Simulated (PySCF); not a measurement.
Computed shifts of a molecule C₂H₃BF₂O, B3LYP/pcSseg-1 in PySCF, GIAO, gas phase, equivalent atoms averaged, in ppm (number of nuclei): ¹³C: 175.8 (1), 120.1 (1). ¹⁹F: -122.7 (1), -124.4 (1). ¹H: 5.97 (1), 5.88 (1), 5.62 (1). References: ¹³C against TMS (σ = 181.3 ppm); ¹⁹F against CFCl3 (σ = 161.7 ppm); ¹¹B against BF3 (σ = 86.3 ppm); ¹⁷O against H2O (σ = 333.8 ppm); ¹H against TMS (σ = 31.68 ppm), references at their B3LYP-D3(BJ)/def2-TZVP geometries, non-relativistic. Geometry optimised at B3LYP-D3(BJ)/def2-SVP. The values are those of a single conformer.

**Question.** Pick the molecule that these values belong to.
A. FB1OC[C@H]1F
B. C=C(F)B(O)F
C. O=CB(F)CF
D. C=COB(F)F

**Answer.** B, C=C(F)B(O)F
